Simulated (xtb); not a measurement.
C4H13AlN, doublet, geometry from GFN2-xTB (such geometries of metal compounds can be far from the true shape) (the spin is typed, not shown lowest). Base run: GFN1-xTB (xtb).

xtb was given this input:
```
$ xtb mol.xyz --gfn 1 --chrg 0 --uhf 1 --json

# file mol.xyz
19

Al    -1.59979072    -0.88786746    -0.40362325
H     -1.14503255    -2.39544136    -0.09897162
H     -1.35171419    -0.61314711    -1.96399238
C     -0.34890626     2.11541956     0.52010680
C      0.55742139     1.22202877    -0.31216783
N      0.41448270    -0.19746673     0.00760812
C      1.30725082    -0.96939952    -0.84313427
C      0.71112744    -0.48363466     1.40074643
H     -1.35034951     1.66912963     0.54156864
H      0.01323049     2.22928944     1.53870110
H     -0.41001572     3.10128350     0.06729033
H      0.27856090     1.32626235    -1.36469672
H      1.60694945     1.53391976    -0.19885799
H      1.06790300    -0.76990160    -1.88578293
H      1.14148954    -2.02875673    -0.65723038
H      2.35858774    -0.72420002    -0.65673259
H      1.72635370    -0.17493996     1.67377588
H     -0.00712208     0.02066504     2.04483164
H      0.60569914    -1.55610371     1.56063546
```

Each row names what was changed in the base input (with any setting that the change needs).

```
change                         ΔE vs base (eV)  SCF cycles  dipole (D)
-----------------------------  ---------------  ----------  ----------
base                                      0.00           9        5.22
charge = 0; multiplicity = 6             16.23          18        2.42
charge = 1; multiplicity = 1             11.13           9           -
charge = 1; multiplicity = 3             13.93          17           -
charge = 2; multiplicity = 2             30.53          16           -
charge = 0; multiplicity = 4              7.59          21        3.73
charge = -1; multiplicity = 1            -5.43          11           -
```

All states are at the same geometry, so the differences are vertical. In GFN-xTB differences between charges lack an empirical shift and aren't ionisation energies, and spin states lack spin polarisation.
